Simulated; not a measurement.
Task: All-electron atom: Rf in [Rn] 5f14 6d2 7s2 (the NIST ground configuration). Method: scalar-relativistic Kohn-Sham, LDA (Slater exchange, Perdew-Wang correlation), spin-polarised, spherical densities, finite nucleus; open shells are filled with parallel spins first (spin-orbit coupling, left out, can overturn this in heavy ions); Fermi nuclear charge, rms radius 5.95 fm (estimated from 0.836 A^(1/3) + 0.57 fm); computed with a radial shooting solver on a logarithmic mesh with Libxc functionals. Some entries of the table are withheld. Estimate them.

orbital,occ.,eigenvalue (eV),<r> (bohr),<1/r> (bohr^-1)
1s down,1,-157532.4,0.01125,156.1
1s up,1,-157532.4,0.01125,156.1
2s up,1,-30957.74,0.04715,36.89
2s down,1,-30957.71,0.04715,36.89
2p up,3,-24407.04,0.04577,28.35
2p down,3,-24407.02,0.04577,28.35
3s up,1,-8112.098,0.1222,13.39
3s down,1,-8112.092,0.1222,13.39
3p up,3,-6341.937,0.1295,11.04
3p down,3,-6341.931,0.1295,11.04
3d up,5,-5089.418,0.1187,10.07
3d down,5,-5089.404,0.1187,10.07
4s up,1,-2209.564,0.2617,5.873
4s down,1,-2209.547,0.2617,5.873
4p up,3,-1634.493,0.2878,4.961
4p down,3,-1634.476,0.2878,4.961
4d up,5,-1157.451,0.2971,4.465
4d down,5,-1157.431,0.2971,4.465
4f up,7,-687.3056,0.2851,4.123
4f down,7,-687.2879,0.2851,4.123
5s up,1,-523.7108,0.5249,2.749
5s down,1,-523.6746,0.5249,2.749
5p up,3,-336.2023,0.5995,2.306
5p down,3,-336.1706,0.5995,2.306
5d up,5,-169.2755,0.6881,1.945
5d down,5,-169.2381,0.6879,1.945
6s up,1,-77.4084,1.142,1.171
6s down,1,-77.1243,1.140,1.174
6p up,3,-33.7849,1.464,0.8859
6p down,3,-33.2107,1.457,0.8906
5f up,7,-17.5269,0.9450,1.404
5f down,7,-17.3589,0.9404,1.409
7s up,1,(1),3.233,0.3876
7s down,1,(2),3.315,0.3786
6d up,2,-2.6473,2.768,0.4746
6d down,0,-1.8228,2.897,0.4624

Result: 
(1) 7s up eigenvalue (eV): -6.3204
(2) 7s down eigenvalue (eV): -5.5158

Timing: the run behind this took 0.49 s of wall time on one thread of Arm Neoverse N1. The host was shared with other jobs.
